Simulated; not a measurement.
Md+, configuration [Rn] 5f13 7s1 (the NIST ground configuration).

Calculated with a radial shooting solver on a logarithmic mesh with Libxc functionals: scalar-relativistic Kohn-Sham, exchange-only B88, spin-unpolarised, spherical densities, finite nucleus; Fermi nuclear charge, rms radius 5.89 fm (estimated from 0.836 A^(1/3) + 0.57 fm).

Energy parts (eV):
| part | energy |
|---|---|
| total | -968833.59 |
| kinetic | 1190553.75 |
| electron-nucleus | -2499513.25 |
| Hartree | 355268.00 |
| exchange | -15142.08 |

Orbitals (lengths in bohr, moments of r in powers of bohr):
| orbital | occ. | eigenvalue (eV) | <r> |
|---|---|---|---|
| 1s | 2 | -146226.7 | 0.01181 |
| 2s | 2 | -28377.74 | 0.04950 |
| 2p | 6 | -22705.43 | 0.04750 |
| 3s | 2 | -7374.264 | 0.1281 |
| 3p | 6 | -5832.370 | 0.1346 |
| 3d | 10 | -4682.424 | 0.1231 |
| 4s | 2 | -1978.505 | 0.2748 |
| 4p | 6 | -1476.861 | 0.3003 |
| 4d | 10 | -1038.693 | 0.3102 |
| 4f | 14 | -598.3650 | 0.2995 |
| 5s | 2 | -459.4575 | 0.5559 |
| 5p | 6 | -297.9776 | 0.6319 |
| 5d | 10 | -147.2544 | 0.7293 |
| 6s | 2 | -67.5093 | 1.230 |
| 6p | 6 | -31.1234 | 1.587 |
| 5f | 13 | -11.1585 | 1.088 |
| 7s | 1 | -9.0714 | 3.508 |

The highest occupied level is 7s at -9.071 eV. The density falls to 0.001 e/bohr^3 at r = 4.34 bohr. For comparison, the ionisation energy in NIST's Atomic Spectra Database is 12.4 eV (semi-empirical). In exact Kohn-Sham theory the highest level is minus the ionisation energy, but local and semilocal functionals leave it too shallow, through self-interaction and a potential that decays too fast; potentials with the right tail come closer. The electron density at the nucleus is 1.497e+07 e/bohr^3 (large components only). Summed over all electrons, <r^2> = 66.79 bohr^2, which gives a Langevin (diamagnetic) susceptibility term of -52.9 x 10^-6 cm^3/mol.

Beside tabulated values, note that spin-unpolarised runs miss the spin-polarisation part of the exchange energy of open shells, and scalar-relativistic runs lack spin-orbit coupling.

The calculation behind this took 0.14 s (wall time) on one thread (processor not recorded).
